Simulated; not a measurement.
Nudged elastic band run: GeH$_{4}$OS

input.yaml

```yaml
crystal:
  periodic: [false, false, false]
  atoms:
    - { symbol: Ge, position_ang: [-0.195815, 0.31629, 0.470969] }
    - { symbol: O, position_ang: [1.430525, 0.711613, -0.207797] }
    - { symbol: S, position_ang: [-1.269688, -1.166657, -0.830969] }
    - { symbol: H, position_ang: [-0.338082, -2.149348, -0.658753] }
    - { symbol: H, position_ang: [-1.135764, 1.547557, 0.50164] }
    - { symbol: H, position_ang: [0.147846, -0.248487, 1.866057] }
    - { symbol: H, position_ang: [1.360978, 0.988931, -1.141145] }
basis:
  gaussian: { orbitals: def2-mTZVP }
hamiltonian:
  xc: pbe
neb:
  order_check: false
  images: 5
  f_tol: 0.05
  max_iterations: 60
  final_atoms:
    - { symbol: Ge, position_ang: [-0.71003492, 0.10224742, 0.65329756] }
    - { symbol: O, position_ang: [1.20975284, -0.08472498, -0.49551412] }
    - { symbol: S, position_ang: [-1.75319456, -1.3431724, -0.4159328] }
    - { symbol: H, position_ang: [0.84057368, -0.82894595, -1.03262598] }
    - { symbol: H, position_ang: [-0.83496403, 1.6358683, 0.3870497] }
    - { symbol: H, position_ang: [-0.03673704, -0.14015901, 2.03340977] }
    - { symbol: H, position_ang: [1.28460403, 0.65878561, -1.12968213] }
  initial_path:
    images:
      - { positions_ang: [[-0.195815, 0.31629, 0.470969], [1.430525, 0.711613, -0.207797], [-1.269688, -1.166657, -0.830969], [-0.338082, -2.149348, -0.658753], [-1.135764, 1.547557, 0.50164], [0.147846, -0.248487, 1.866057], [1.360978, 0.988931, -1.141145]] }
      - { positions_ang: [[-0.34272773, 0.24643769, 0.55450476], [1.32250338, 0.47670719, -0.32945416], [-1.2683089, -1.27497169, -0.72217494], [-0.12459158, -1.7129469, -0.80049411], [-1.10487675, 1.55632786, 0.50825306], [0.112809, -0.16806895, 1.938989], [1.40519257, 0.8764138, -1.14962161]] }
      - { positions_ang: [[-0.48964046, 0.17658538, 0.63804051], [1.21448176, 0.24180138, -0.45111131], [-1.2669298, -1.38328638, -0.61338088], [0.08889884, -1.2765458, -0.94223522], [-1.07398949, 1.56509872, 0.51486612], [0.07777201, -0.0876509, 2.011921], [1.44940715, 0.7638966, -1.15809822]] }
      - { positions_ang: [[-0.63655319, 0.10673308, 0.72157627], [1.10646014, 0.00689557, -0.57276847], [-1.2655507, -1.49160107, -0.50458683], [0.30238925, -0.8401447, -1.08397633], [-1.04310224, 1.57386957, 0.52147919], [0.04273501, -0.00723285, 2.084853], [1.49362172, 0.6513794, -1.16657483]] }
      - { positions_ang: [[-0.6610471, 0.10523786, 0.6988167], [1.14089104, -0.02364461, -0.54701702], [-1.42809866, -1.44212485, -0.47503548], [0.48178406, -0.83641179, -1.06685955], [-0.97372284, 1.59453582, 0.47666936], [0.01624433, -0.05154157, 2.06770526], [1.42394916, 0.65384814, -1.15427727]] }
      - { positions_ang: [[-0.68554101, 0.10374264, 0.67605713], [1.17532194, -0.05418479, -0.52126557], [-1.59064661, -1.39264862, -0.44548414], [0.66117887, -0.83267887, -1.04974276], [-0.90434343, 1.61520206, 0.43185953], [-0.01024636, -0.09585029, 2.05055752], [1.35427659, 0.65631688, -1.1419797]] }
      - { positions_ang: [[-0.71003492, 0.10224742, 0.65329756], [1.20975284, -0.08472498, -0.49551412], [-1.75319456, -1.3431724, -0.4159328], [0.84057368, -0.82894595, -1.03262598], [-0.83496403, 1.6358683, 0.3870497], [-0.03673704, -0.14015901, 2.03340977], [1.28460403, 0.65878561, -1.12968213]] }
```

Run as:

```bash
$ dft run input.yaml --threads 2 --pin off --max-ram 3072MiB --backend cpu --events-out ev --progress --plain --runs-dir out
```

Output, in part (warnings, iteration lines, the closing report on the highest movable image, with atoms numbered from 0):

```
NEB end point (image 0): max|allowed force component| = 1.611e-2 eV/Å (the criterion of neb.relax_end_points is 1.000e-2)
NEB end point (image 6): max|allowed force component| = 1.334e-2 eV/Å (the criterion of neb.relax_end_points is 1.000e-2)
NEB iter   1: max|band force component| = 4.683e0 eV/Å  barrier→ = 1.3992 eV  barrier← = 0.6109 eV  Δτ_max = 0.1950 Å  (190 SCF iters)
NEB iter   2: max|band force component| = 1.913e0 eV/Å  barrier→ = 1.2414 eV  barrier← = 0.4531 eV  Δτ_max = 0.2000 Å  (154 SCF iters)
NEB iter   3: max|band force component| = 2.091e0 eV/Å  barrier→ = 1.3575 eV  barrier← = 0.5691 eV  Δτ_max = 0.0998 Å  (157 SCF iters)
NEB iter   4: max|band force component| = 2.021e0 eV/Å  barrier→ = 1.4323 eV  barrier← = 0.6439 eV  Δτ_max = 0.0494 Å  (146 SCF iters)
NEB iter   5: max|band force component| = 1.056e0 eV/Å  barrier→ = 1.2850 eV  barrier← = 0.4966 eV  Δτ_max = 0.0993 Å  (145 SCF iters)
NEB iter   6: max|band force component| = 7.609e-1 eV/Å  barrier→ = 1.0802 eV  barrier← = 0.2919 eV  Δτ_max = 0.0992 Å  (145 SCF iters)
NEB iter   7: max|band force component| = 8.412e-1 eV/Å  barrier→ = 0.9786 eV  barrier← = 0.1902 eV  CI = image 4  Δτ_max = 0.1876 Å  (140 SCF iters)
NEB iter   8: max|band force component| = 3.645e-1 eV/Å  barrier→ = 1.1214 eV  barrier← = 0.3331 eV  CI = image 4  Δτ_max = 0.0695 Å  (148 SCF iters)
NEB iter   9: max|band force component| = 9.445e-2 eV/Å  barrier→ = 1.1009 eV  barrier← = 0.3125 eV  CI = image 4  Δτ_max = 0.0444 Å  (142 SCF iters)
NEB iter  10: max|band force component| = 8.204e-2 eV/Å  barrier→ = 1.0971 eV  barrier← = 0.3087 eV  CI = image 4  Δτ_max = 0.0189 Å  (138 SCF iters)
NEB iter  11: max|band force component| = 7.859e-2 eV/Å  barrier→ = 1.0960 eV  barrier← = 0.3076 eV  CI = image 4  Δτ_max = 0.0093 Å  (136 SCF iters)
NEB iter  12: max|band force component| = 2.130e-2 eV/Å  barrier→ = 1.0958 eV  barrier← = 0.3074 eV  CI = image 4  Δτ_max = 0.0000 Å  (270 SCF iters)
Total energy: -69451.16460852 eV, -2552.2832236729 hartree
Atom 0 at    -0.493396     0.152855     0.642787 Å, force    -0.005586    -0.002350     0.006924 eV/Å
Atom 1 at     1.118282    -0.054305    -0.482673 Å, force     0.022004    -0.000730     0.005527 eV/Å
Atom 2 at    -1.268563    -1.438978    -0.589422 Å, force     0.002004     0.001513     0.000694 eV/Å
Atom 3 at     0.319262    -0.886878    -0.974770 Å, force    -0.014039    -0.007814     0.002229 eV/Å
Atom 4 at    -0.925758     1.633354     0.437331 Å, force     0.000071    -0.001299     0.003547 eV/Å
Atom 5 at     0.021261    -0.089803     2.085540 Å, force    -0.003049     0.002741    -0.014471 eV/Å
Atom 6 at     1.228913     0.683654    -1.118792 Å, force    -0.001405     0.007939    -0.004450 eV/Å
Dipole moment:     0.321161     0.650291     0.091777 e Å
```

The run converged. A vibrational analysis at the climbing image gives one clearly imaginary mode, 1150i cm⁻¹: a first-order saddle point. The orbitals stay closed-shell, which can raise the energy where a bond breaks towards radicals; this wasn't checked here.

Final band (atoms are numbered from 1 in the order of the input):

```
image  path coordinate (Å)  energy (kJ/mol)  S3–H4 (Å)  O2–H4 (Å)
    0                 0.00              0.0       1.37       3.39
    1                 0.52              3.4       1.36       3.01
    2                 1.04             12.5       1.37       2.56
    3                 1.56             45.3       1.40       1.91
    4                 2.07            105.7       1.72       1.25
    5                 2.47             82.3       2.22       1.02
    6                 2.87             76.1       2.72       0.99
```

The run took 50 s on 2 threads of AMD EPYC 9R14 (Zen 4), with other jobs on the host, peak memory 0.18 GiB.
